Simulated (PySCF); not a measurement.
**Finite-field polarisability of O²⁺ (oxygen, charge +2)**

[He] 2s2 2p2, high-spin 3P determinant. Computed with PySCF 2.14 in aug-cc-pVQZ-DK (6s5p4d3f2g, 80 functions), with the spin-free X2C one-electron Hamiltonian (Gaussian nucleus). Frozen: 1s2. Energy changes in a uniform field (μhartree):

```csv
axis,F (au),HF,MP2,CCSD,CCSD(T)
x,0.01,-95.700,-87.587,-87.437,-87.424
x,0.02,-382.779,-350.392,-349.765,-349.710
y,0.011,-105.174,-100.065,-98.638,-98.591
y,0.022,-420.679,-400.267,-394.551,-394.363
```

By symmetry the remaining axis equals y.

Task: Derive α along x at CCSD(T) from the two fields.

Result: With ΔE = −αF²/2 − γF⁴/24, α = −(16 ΔE(F) − ΔE(2F))/(6F²) = 1.748 bohr³.

Task: And the mean polarisability at each level?

Result: The components xx, yy, zz at CCSD(T) are 1.748, 1.630, 1.630, the third axis being equal by symmetry to one of the two computed. Means: HF 1.797, MP2 1.687, CCSD 1.670, CCSD(T) 1.669 bohr³.
